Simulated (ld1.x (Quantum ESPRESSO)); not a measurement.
## Configuration tests for curium (Cm) (TM)

- Element: curium (Cm)
- Generator: ld1.x (Quantum ESPRESSO) 7.5
- Type: norm-conserving Troullier–Martins (Kleinman–Bylander form)
- Functional: PBE
- Relativity: scalar-relativistic
- Frozen core: [Xe] 4f14 5d10 5f7
- Valence charge: 11
- Reference configuration: 6s2 6p6 6d1.5 7s1.5 7p0
- Partial waves: 6s (bound): rc 1.45 bohr; 6p (bound): rc 2.00 bohr; 6d (bound): rc 2.45 bohr
- Local potential: the d channel
- Core correction: none

Occupied shells without a wave of their own: 7s. They enter only through the test configuration that unscreens the potential.

Energies are relative to the spin-unpolarised reference configuration 6s2 6p6 6d1.5 7s1.5 7p0; without spin polarisation the order of configurations can differ from experiment. The frozen-core shift is the all-electron ΔE with the core orbitals held at their reference shape minus the fully relaxed ΔE.

```json
{"valence configuration": "6s2 6p6 6d1 7s2 7p0", "charge": "0", "ΔE all-electron (eV)": "-1.274", "error AE − PS (meV)": "+262", "frozen-core shift (meV)": "-0.5"}
{"valence configuration": "6s2 6p6 6d1 7s1 7p0", "charge": "+1", "ΔE all-electron (eV)": "5.868", "error AE − PS (meV)": "-346", "frozen-core shift (meV)": "+19"}
{"valence configuration": "6s2 6p6 6d1 7s0 7p0", "charge": "+2", "ΔE all-electron (eV)": "18.699", "error AE − PS (meV)": "-1343", "frozen-core shift (meV)": "+86"}
{"valence configuration": "6s2 6p6 6d1 7s1.5 7p0", "charge": "+0.5", "ΔE all-electron (eV)": "1.626", "error AE − PS (meV)": "-2.6", "frozen-core shift (meV)": "+5.2"}
{"valence configuration": "6s2 6p6 6d0 7s2 7p0", "charge": "+1", "ΔE all-electron (eV)": "3.926", "error AE − PS (meV)": "+363", "frozen-core shift (meV)": "+51"}
{"valence configuration": "6s2 6p6 6d2 7s0 7p0", "charge": "+1", "ΔE all-electron (eV)": "8.022", "error AE − PS (meV)": "-913", "frozen-core shift (meV)": "+9.8"}
```

(1) What are ΔE and the potential's error for 6s2 6p6 6d2 7s1 7p0?

Levels in the configuration 6s2 6p6 6d2 7s0 7p0:

| level | all-electron (eV) | pseudo (eV) |
| --- | --- | --- |
| 6s | -61.223 | -62.002 |
| 6p | -31.217 | -31.857 |
| 6d | -7.070 | -7.399 |

The potential misses its own reference levels by up to 0.5 eV.

Results:

(1) ΔE = 1.302 eV all-electron; the error (AE − PS) is -240 meV.

The 7s level has no wave, so the channel is fitted at the deeper level alone: the likely source of the large errors. A variational frozen-core shift is positive and of second order in the change. This column holds negative values, so the frozen-core run of ld1.x carries numerical noise or an error of first order here, and the column gives no more than the rough size of the effect.

Run time: the run behind this took 3 s of wall time on one thread (processor not recorded).
